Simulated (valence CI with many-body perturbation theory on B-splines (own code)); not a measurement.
# A CI+MBPT run for Rg⁶²⁺

Calculated by valence CI with perturbative core correlation (CI+MBPT): three valence electrons over a frozen Dirac-Fock core [Kr] 4d10, radial functions for each j: 7 s, 7 p, 7 d, 7 f, 4 g, 2 h, with the one-electron correlation potential Σ1 (screened to all orders), the two-electron term Σ2, the three-electron term Σ3, Breit, model QED; selected single and double excitations, second order for the rest, scaled by the run's own slope (own B-spline code, finite nucleus).

Command, and the settings that its task file holds:

```sh
python run_cv.py task.json out
```

```
atom Rg  Z=111  mass_number=282  rms_radius_fm=6.0522
core [Kr] 4d10
valence 4f3
avg = 1
basis = M
beyond = 1
breit = 1
cap = 32000
capref = 2200
cscale = 1
de = 0.0
dress = 0
eps = 2e-08
extrap = 1
h = 0.27
hh = 1
l2 = 3
lcore = 6
maxit = 60
n2 = 5
natural = 1
nlev = 190
nno = [4, 4, 4, 5, 3, 2]
nroot = 40
nsp = [3, 3, 3, 2, 1, 0]
pt2 = 1
qed = 1
rpa = 1
s1 = 1
s2 = 1
s3 = 1
screen = 1
tol = 2e-05
whole = 1
```

(1) Roughly how long does this run take on one core of Intel(R) Xeon(R) Processor @ 2.30GHz, and how much memory?

Log. The first blocks belong to the next ion, which gives the ionisation energy. Fields: 2J, parity (1 odd), roots, reference size, generating configurations, candidates as configurations/state functions, variational space P, stored matrix elements, Davidson steps; e2 is the range of second-order energies in hartree. The first line gives the box (bohr), its intervals, the orbitals and the steps of their self-consistent field. Window is the range of levels sought, series limit the energy at which the first omitted orbital would enter, core excitation an estimate of the first excitation out of the core, left out the lowest levels not solved, and shifts from estimates the range by which levels moved from their first estimate, all in cm⁻¹.

```
rmax 2.4 intervals 55 orbitals 61 references ['4f3', '4f2 5s', '4f2 5p', '4f2 5d', '4f 5s2'] scf 2 t 1.3
2J=8 par=0 roots 2 ref 30 generators 2 cand 611/611 P 476/476 nnz 0 it 0
2J=8 par=0 roots 2 ref 30 generators 2 cand 165/165 P 576/576 nnz 0 it 0
   second order: generators 4 cand 65/65 e2 -0.00000 -0.00000
2J=4 par=0 roots 2 ref 45 generators 3 cand 659/659 P 551/551 nnz 0 it 0
2J=4 par=0 roots 2 ref 45 generators 3 cand 153/153 P 654/654 nnz 0 it 0
   second order: generators 4 cand 50/50 e2 -0.00000 -0.00000
2J=0 par=0 roots 2 ref 17 generators 2 cand 205/205 P 220/220 nnz 0 it 0
2J=0 par=0 roots 2 ref 17 generators 2 cand 2/2 P 221/221 nnz 0 it 0
   second order: generators 2 cand 1/1 e2 -0.00000 -0.00000
reference levels 1458, estimated 86, window 5279242 1/cm; series limit 19219762, core excitation 3299526
2J=9 par=1 roots 8 ref 104 generators 6 cand 1652/4521 P 1539/4983 nnz 6.1e+06 it 5
2J=9 par=1 roots 8 ref 104 generators 6 cand 876/2141 P 1965/6155 nnz 8.9e+06 it 4
   second order: generators 7 cand 450/969 e2 -0.00001 -0.00000
2J=3 par=1 roots 7 ref 97 generators 6 cand 1474/3247 P 1683/4156 nnz 4e+06 it 4
2J=3 par=1 roots 7 ref 97 generators 7 cand 808/1688 P 2098/5120 nnz 5.7e+06 it 4
   second order: generators 9 cand 2010/4690 e2 -0.00001 -0.00000
2J=5 par=1 roots 8 ref 114 generators 6 cand 1850/4807 P 1668/5224 nnz 6.3e+06 it 4
2J=5 par=1 roots 8 ref 114 generators 7 cand 973/2194 P 2124/6450 nnz 9.1e+06 it 4
   second order: generators 9 cand 2187/5949 e2 -0.00001 -0.00000
2J=11 par=1 roots 6 ref 82 generators 4 cand 1292/3214 P 1346/4256 nnz 4.6e+06 it 4
2J=11 par=1 roots 6 ref 82 generators 4 cand 739/1538 P 1659/5078 nnz 6.4e+06 it 4
   second order: generators 4 cand 426/716 e2 -0.00000 -0.00000
2J=13 par=1 roots 4 ref 51 generators 4 cand 703/1667 P 1287/3306 nnz 2.7e+06 it 3
2J=13 par=1 roots 4 ref 51 generators 4 cand 397/912 P 1511/3853 nnz 3.6e+06 it 3
   second order: generators 5 cand 588/1242 e2 -0.00000 -0.00000
2J=7 par=1 roots 8 ref 116 generators 5 cand 1848/5180 P 1554/5358 nnz 7e+06 it 4
2J=7 par=1 roots 8 ref 116 generators 5 cand 1035/2436 P 2014/6678 nnz 1e+07 it 4
   second order: generators 9 cand 3029/9058 e2 -0.00001 -0.00000
2J=15 par=1 roots 3 ref 27 generators 3 cand 521/1057 P 739/1922 nnz 0 it 3
2J=15 par=1 roots 3 ref 27 generators 3 cand 344/621 P 887/2267 nnz 0 it 3
   second order: generators 3 cand 196/276 e2 -0.00000 -0.00000
2J=1 par=1 roots 3 ref 56 generators 4 cand 888/1354 P 1479/2404 nnz 0 it 3
2J=1 par=1 roots 3 ref 56 generators 5 cand 1254/1867 P 1701/2801 nnz 1.7e+06 it 4
   second order: generators 6 cand 1757/2653 e2 -0.00000 -0.00000
2J=17 par=1 roots 1 ref 8 generators 1 cand 384/679 P 438/1030 nnz 0 it 0
2J=17 par=1 roots 1 ref 8 generators 1 cand 301/474 P 533/1209 nnz 0 it 0
   second order: generators 1 cand 206/295 e2 -0.00000 -0.00000
left out: unestimated 7690252, estimated 5983979, shifts from estimates -3 to 4
operators 4.0
```

The Davidson iterations converged.

The last digits are not significant, and no measured levels were compared; by estimate large intervals hold to a few tenths of a per cent, small ones and those within an open d or f shell to about a per cent. The list stops below the first excitations out of the core. Only levels of the ground parity were solved; by the run's estimate the other parity begins above the list, which can be wrong where configurations are misplaced. The start configuration was taken from a lighter ion of the sequence.

| Item | Value |
| --- | --- |
| Valence energy | -456.0322 hartree |
| Ionisation energy | 4035.4 eV |
| Reference configurations for the orbitals | 4f3, 4f2 5s, 4f2 5p, 4f2 5d, 4f 5s2 |
| Radial orbitals | 61 |
| Box radius | 2.37 bohr |
| Largest variational space | 6678 |
| Lowest levels | (4f5/2^3) J=9/2 0, (4f5/2^3) J=3/2 81247, (4f5/2^3) J=5/2 134900, (4f5/2^2 4f7/2) J=11/2 [a] 324700, (4f5/2^2 4f7/2) J=9/2 [a] 364880, (4f5/2^2 4f7/2) J=13/2 396090, (4f5/2^2 4f7/2) J=5/2 [a] 397720, (4f5/2^2 4f7/2) J=3/2 [a] 400970, (4f5/2^2 4f7/2) J=7/2 [a] 401090, (4f5/2^2 4f7/2) J=15/2 432100, (4f5/2^2 4f7/2) J=7/2 [b] 440550, (4f5/2^2 4f7/2) J=5/2 [b] 461030, (4f5/2^2 4f7/2) J=1/2 461580, (4f5/2^2 4f7/2) J=3/2 [b] 462380 cm⁻¹ |

Levels are named by their leading jj configuration (3d3/2^4 stands for four electrons in 3d with j = 3/2), which in mixed levels can hold well under half, so a name can repeat and another be missing. Letters in brackets count levels of one name in rising energy.

Results:

(1) 42 s on 1 thread of Intel(R) Xeon(R) Processor @ 2.30GHz, on a shared host, peak memory 0.51 GiB.
